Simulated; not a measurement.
System: Hg$_{2}$ (charge 0, singlet). SMILES: [Hg].[Hg]
Geometry from a B3LYP-D3(BJ)/def2-TZVP optimisation:
```
Hg
Hg 1 3.7467
```
Charge 0, spin multiplicity 1.

Quantity: vertical ionisation energy (to the doublet state of charge +1; each state is the SCF solution reached for its spin), in eV. Valence correlation only, unless marked. UHF or UKS for open shells. No spin-orbit coupling. Frozen are the shells of the preceding noble gas and the d and f shells that filled before the atom's block. In def2 rows, elements after Kr have scalar-relativistic effective core potentials. CBS marks a two-point X^-3 extrapolation of the correlation energy; Hartree-Fock from the larger set.

```csv
level,program,vertical ionisation energy (eV)
SVWN5/def2-TZVPD,unnamed code,9.47
PBE/def2-TZVPD,unnamed code,9.07
r2SCAN/def2-TZVPD,unnamed code,9.11
B3LYP/def2-TZVPD,unnamed code,9.16
```

Task: Estimate the value at CCSD(T)/CBS(def2-TZVPPD,def2-QZVPPD) as computed with an electronic-structure code.

Result: 9.57 eV
